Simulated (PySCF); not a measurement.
Diatomics of Si with the sixth-period p block

CCSD(T) with triple-zeta basis sets in PySCF, for the lowest determinant that a PBE0 search found; no spin–orbit coupling. De refers to high-spin ground-configuration atoms.

```
 M       basis  reference, frozen orbitals  state (unpaired electrons)  Re (Å)  ωe (cm⁻¹)  De (eV)
Tl  def2-TZVPP                      UHF, 9         quartet (σ ↑, π ↑↑)   2.675        237     2.09
Pb  def2-TZVPP                      UHF, 9              triplet (π ↑↑)   2.592        317     2.37
Bi  def2-TZVPP                      UHF, 9               doublet (π ↑)   2.478        368     2.38
At  def2-TZVPP                      UHF, 9               doublet (π ↑)   2.542        333     2.85
```

The shortest bond is that of SiBi (2.478 Å), the longest that of TlSi (2.675 Å). SiAt is bound most strongly (2.85 eV) and TlSi least (2.09 eV).

The state changes along the series, so neighbouring rows are not always alike in their bonding.

Correlated steps freeze 9 core orbitals. These are scalar-relativistic numbers at best; spin–orbit coupling would shift them, the dissociation energy most. States were picked by a PBE0 search and need not be the measured ground states.
